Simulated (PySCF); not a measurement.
Field gradients from PBE0/pcSseg-1 densities (PySCF, non-relativistic) at GFN2-xTB geometries, isolated species, one conformer each; χzz is the principal value of largest magnitude, with Q(14N) = 0.02044 b, Q(35Cl) = −0.0817 b, Q(17O) = −0.0256 b. Where η is near 1, a small change in the tensor can flip the sign of χzz. GFN2-xTB bond lengths can be off by several hundredths of an ångström, more for odd bonds, and the gradients follow them. A larger basis could move these couplings by a tenth or more.

Task: Rank these 14N sites by the size of the quadrupole coupling, smallest first.
A. The nitrogen bridging silicon atoms of `CO[SiH]1N[SiH2]N1`
B. N9 (pyrrole-type nitrogen) in `[Cl:1][c:2]1[cH:3][cH:4][c:5]2[cH:6][n:7][n:8][n:9]2[cH:10]1`
C. N7 (ring nitrogen) in `[CH3:1][CH:2]([CH3:3])[n+:4]1[cH:5][cH:6][nH:7][cH:8]1`
D. The C=N nitrogen of `C=C[Si@@H](F)N=C`
E. The nitrile nitrogen of `N#Cc1cc[s+]cc1`
F. N9 (pyridine-type nitrogen) in `[Cl:1][c:2]1[cH:3][cH:4][cH:5][c:6]2[cH:7][n:8][n:9][n:10]12`

Result: B (1.791 MHz), C (2.092 MHz), A (3.546 MHz), F (4.748 MHz), D (4.945 MHz), E (5.457 MHz).

Task: These 35Cl couplings (χzz in MHz, η) are listed in rising order: (-82.17, 0.03); (-78.87, 0.03); (-68.22, 0.67); (-65.50, 0.35); (-41.10, 0.02). Assign them to: Cl7 (alkyl chlorine) in `[CH2:1]=[CH:2][O:3][Si@@H:4]([Cl:5])[CH:6]([Cl:7])[Cl:8]`; the chlorine bonded to C of `C=C(F)C(=O)Cl`; Cl6 (alkyl chlorine) in `[N:1]#[C:2][C:3]1=[C:4]([CH2:5][Cl:6])[C@H:7]1[SiH2:8][Cl:9]`; Cl6 (silicon-bound chlorine) in `[SiH3:1][O:2][CH2:3][SiH2:4][Si@H:5]([Cl:6])[CH2:7][Cl:8]`; the chlorine bonded to C of `Cl[CH+]c1ccccc1`.

Result: -82.17 MHz, η 0.03: Cl6 (alkyl chlorine) in `[N:1]#[C:2][C:3]1=[C:4]([CH2:5][Cl:6])[C@H:7]1[SiH2:8][Cl:9]`; -78.87 MHz, η 0.03: Cl7 (alkyl chlorine) in `[CH2:1]=[CH:2][O:3][Si@@H:4]([Cl:5])[CH:6]([Cl:7])[Cl:8]`; -68.22 MHz, η 0.67: the chlorine bonded to C of `Cl[CH+]c1ccccc1`; -65.50 MHz, η 0.35: the chlorine bonded to C of `C=C(F)C(=O)Cl`; -41.10 MHz, η 0.02: Cl6 (silicon-bound chlorine) in `[SiH3:1][O:2][CH2:3][SiH2:4][Si@H:5]([Cl:6])[CH2:7][Cl:8]`.

Task: These 17O couplings (χzz in MHz, η) are listed in rising order: (-10.38, 0.46); (-9.747, 0.02); (9.215, 0.33); (12.42, 0.66). Assign them to: O5 (carbonyl oxygen) in `[CH2:1]=[CH:2][Si@@H:3]([CH:4]=[O:5])[N:6]([SiH3:7])[SiH2:8][OH:9]`; the carbonyl oxygen of `O=C(Cl)/C=C/F`; the silyl ether oxygen of `C=CO[Si@@H](Cl)C(Cl)Cl`; the silyl ether oxygen of `[SiH3]OC[SiH2][Si@H](Cl)CCl`.

Result: -10.38 MHz, η 0.46: the silyl ether oxygen of `[SiH3]OC[SiH2][Si@H](Cl)CCl`; -9.747 MHz, η 0.02: the silyl ether oxygen of `C=CO[Si@@H](Cl)C(Cl)Cl`; 9.215 MHz, η 0.33: the carbonyl oxygen of `O=C(Cl)/C=C/F`; 12.42 MHz, η 0.66: O5 (carbonyl oxygen) in `[CH2:1]=[CH:2][Si@@H:3]([CH:4]=[O:5])[N:6]([SiH3:7])[SiH2:8][OH:9]`.

All sites together:

```tsv
nucleus	site	Vzz (au)	η	χzz (MHz)
14N	N9 (pyrrole-type nitrogen) in [Cl:1][c:2]1[cH:3][cH:4][c:5]2[cH:6][n:7][n:8][n:9]2[cH:10]1	-0.373	0.50	-1.791
14N	N9 (pyridine-type nitrogen) in [Cl:1][c:2]1[cH:3][cH:4][cH:5][c:6]2[cH:7][n:8][n:9][n:10]12	0.989	0.97	4.748
14N	N7 (ring nitrogen) in [CH3:1][CH:2]([CH3:3])[n+:4]1[cH:5][cH:6][nH:7][cH:8]1	-0.435	0.19	-2.092
14N	the nitrogen bridging silicon atoms of CO[SiH]1N[SiH2]N1	-0.738	0.34	-3.546
14N	the C=N nitrogen of C=C[Si@@H](F)N=C	-1.030	0.78	-4.945
14N	the nitrile nitrogen of N#Cc1cc[s+]cc1	-1.136	0.19	-5.457
35Cl	Cl7 (alkyl chlorine) in [CH2:1]=[CH:2][O:3][Si@@H:4]([Cl:5])[CH:6]([Cl:7])[Cl:8]	4.109	0.03	-78.87
35Cl	the chlorine bonded to C of C=C(F)C(=O)Cl	3.412	0.35	-65.50
35Cl	Cl6 (alkyl chlorine) in [N:1]#[C:2][C:3]1=[C:4]([CH2:5][Cl:6])[C@H:7]1[SiH2:8][Cl:9]	4.281	0.03	-82.17
35Cl	Cl6 (silicon-bound chlorine) in [SiH3:1][O:2][CH2:3][SiH2:4][Si@H:5]([Cl:6])[CH2:7][Cl:8]	2.141	0.02	-41.10
35Cl	the chlorine bonded to C of Cl[CH+]c1ccccc1	3.554	0.67	-68.22
17O	O5 (carbonyl oxygen) in [CH2:1]=[CH:2][Si@@H:3]([CH:4]=[O:5])[N:6]([SiH3:7])[SiH2:8][OH:9]	-2.065	0.66	12.42
17O	the carbonyl oxygen of O=C(Cl)/C=C/F	-1.532	0.33	9.215
17O	the silyl ether oxygen of C=CO[Si@@H](Cl)C(Cl)Cl	1.620	0.02	-9.747
17O	the silyl ether oxygen of [SiH3]OC[SiH2][Si@H](Cl)CCl	1.725	0.46	-10.38
```

Timing: 13 timed runs behind this (PBE0/pcSseg-1 NMR shielding; inputs of 8 to 20 atoms) took 8.5 s to 2 min of wall time each (median 58 s), on one thread of various Arm Neoverse and Intel Xeon processors (where recorded). Some hosts were shared, so the times are rough.
